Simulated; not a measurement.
Program: an electronic-structure code.

Input:

```yaml
crystal:
  periodic: [false, false, false]
  atoms:
    - { symbol: Al, position_ang: [-0.4564, 0.3616, 0.2184] }
    - { symbol: F, position_ang: [-1.3369, -0.2789, -1.589] }
    - { symbol: C, position_ang: [0.7796, 1.8756, -0.065] }
    - { symbol: O, position_ang: [-1.5435, 0.1745, 1.4287] }
    - { symbol: H, position_ang: [-0.5419, -0.9579, -0.9749] }
    - { symbol: C, position_ang: [0.3832, -1.7168, -0.255] }
    - { symbol: H, position_ang: [0.2291, 2.7971, -0.2672] }
    - { symbol: H, position_ang: [1.4197, 2.074, 0.7957] }
    - { symbol: H, position_ang: [1.4288, 1.7006, -0.9239] }
    - { symbol: H, position_ang: [-2.2287, 0.0782, 2.0721] }
    - { symbol: H, position_ang: [0.9767, -1.5483, 0.6527] }
    - { symbol: H, position_ang: [-0.2104, -2.609, -0.0537] }
    - { symbol: H, position_ang: [1.1007, -1.9507, -1.039] }
magnetization:
  spin_polarized: true
basis:
  gaussian: { orbitals: "6-31G" }
hamiltonian:
  xc: pbe0
  dispersion: d4
md:
  timestep: 0.5
  n_steps: 25
  ensemble: nve
  temperature: 600.0
  initial_velocities: maxwell_boltzmann
  seed: 209344
  masses: [{ species: Al, mass: 0.0 }]
```

Run as:

```bash
$ dft run input.yaml --threads 1 --pin off --max-ram 2048MiB --backend cpu --events-out ev --progress --plain --runs-dir out
```

**Question.** What happens when this is run?

**Answer.** The input was rejected before any iteration.

```
Error: invalid value for `md.masses[].mass`: must be finite and > 0; got 0 u
```

Run time: the PBE0-D4/6-31G dynamics run behind this (13 atoms in its input) lasted 0.02 s of wall time on one thread of Arm Neoverse V2. The host was shared, and the program was a development build.
